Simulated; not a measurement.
Sg V, 102 electrons, occupied as [Xe] 4f14 5d10 5f14 6s1.5 6p6 6d2 7s0.5 (fractional occupations, a model configuration).

All-electron calculation, scalar-relativistic Kohn-Sham, PBEsol, spin-polarised, spherical densities, finite nucleus; open shells are filled with parallel spins first (spin-orbit coupling, left out, can overturn this in heavy ions); Fermi nuclear charge, rms radius 5.97 fm (estimated from 0.836 A^(1/3) + 0.57 fm). Program: a radial shooting solver on a logarithmic mesh with Libxc functionals.

Energy parts (hartree):
part                        energy
total                  -40440.4841
kinetic                 51223.9740
electron-nucleus      -105565.0404
Hartree                 14504.3449
exchange-correlation     -603.7626

Orbitals (lengths in bohr, moments of r in powers of bohr; <r^-3> diverges for s and p1/2; r(90%) holds 90 % of the orbital's charge):
| orbital | occ. | eigenvalue (hartree) | r(90%) | <r> | <r^-3> | <r^4> |
|---|---|---|---|---|---|---|
| 1s up | 1 | -6089.170 | 0.0205 | 0.01087 | - | 8.805e-08 |
| 1s down | 1 | -6089.167 | 0.0205 | 0.01087 | - | 8.805e-08 |
| 2s up | 1 | -1208.314 | 0.0719 | 0.04560 | - | 0.00001113 |
| 2s down | 1 | -1208.310 | 0.0719 | 0.04560 | - | 0.00001113 |
| 2p up | 3 | -942.4094 | 0.0734 | 0.04466 | 89180 | 0.00001217 |
| 2p down | 3 | -942.4059 | 0.0734 | 0.04466 | 89180 | 0.00001217 |
| 3s up | 1 | -319.7305 | 0.174 | 0.1184 | - | 0.0003930 |
| 3s down | 1 | -319.7284 | 0.174 | 0.1184 | - | 0.0003930 |
| 3p up | 3 | -248.1290 | 0.189 | 0.1263 | 22910 | 0.0005382 |
| 3p down | 3 | -248.1269 | 0.189 | 0.1263 | 22910 | 0.0005382 |
| 3d up | 5 | -199.3439 | 0.179 | 0.1159 | 2178 | 0.0004272 |
| 3d down | 5 | -199.3411 | 0.179 | 0.1159 | 2178 | 0.0004272 |
| 4s up | 1 | -89.37385 | 0.362 | 0.2531 | - | 0.007448 |
| 4s down | 1 | -89.37005 | 0.362 | 0.2531 | - | 0.007448 |
| 4p up | 3 | -66.13928 | 0.403 | 0.2797 | 6479 | 0.01139 |
| 4p down | 3 | -66.13532 | 0.403 | 0.2797 | 6479 | 0.01139 |
| 4d up | 5 | -47.55256 | 0.425 | 0.2887 | 576.1 | 0.01388 |
| 4d down | 5 | -47.54809 | 0.425 | 0.2887 | 576.1 | 0.01388 |
| 4f up | 7 | -29.49963 | 0.421 | 0.2762 | 134.5 | 0.01323 |
| 4f down | 7 | -29.49543 | 0.421 | 0.2762 | 134.5 | 0.01323 |
| 5s up | 1 | -22.91653 | 0.712 | 0.5058 | - | 0.1137 |
| 5s down | 1 | -22.90873 | 0.712 | 0.5058 | - | 0.1137 |
| 5p up | 3 | -15.31304 | 0.821 | 0.5793 | 1765 | 0.2006 |
| 5p down | 3 | -15.30524 | 0.821 | 0.5792 | 1765 | 0.2003 |
| 5d up | 5 | -8.74454 | 0.957 | 0.6615 | 134.8 | 0.3653 |
| 5d down | 5 | -8.73424 | 0.956 | 0.6610 | 134.9 | 0.3637 |
| 5f up | 7 | -2.72990 | 1.32 | 0.8548 | 19.96 | 1.335 |
| 5f down | 7 | -2.70754 | 1.31 | 0.8495 | 20.15 | 1.287 |
| 6s up | 1 | -4.96178 | 1.52 | 1.075 | - | 2.340 |
| 6s down | 0.5 | -4.92241 | 1.51 | 1.071 | - | 2.300 |
| 6p up | 3 | -3.07858 | 1.91 | 1.337 | 308.8 | 5.781 |
| 6p down | 3 | -3.01853 | 1.90 | 1.329 | 314.9 | 5.635 |
| 6d up | 2 | -1.57509 | 2.69 | 1.844 | 14.54 | 22.28 |
| 6d down | 0 | -1.49382 | 2.69 | 1.839 | 14.85 | 22.34 |
| 7s up | 0.5 | -1.51956 | 3.34 | 2.384 | - | 54.92 |
| 7s down | 0 | -1.43786 | 3.37 | 2.401 | - | 56.64 |

The highest occupied level is 7s up at -41.349 eV. The spin density at the nucleus is 4146 e/bohr^3 (1s 12, 2s 0, 3s 3, 4s 1, 5s 3, 6s 3464, 7s 663). Summed over all electrons, <r^2> = 47.62 bohr^2, which gives a Langevin (diamagnetic) susceptibility term of -37.7 x 10^-6 cm^3/mol. The electron density at the nucleus is 2.337e+07 e/bohr^3 (large components only). Spin moment in Bohr magnetons: 3. The density falls to 0.001 e/bohr^3 at r = 3.51 bohr.

The run behind this took 0.38 s (wall time) on one thread (processor not recorded).
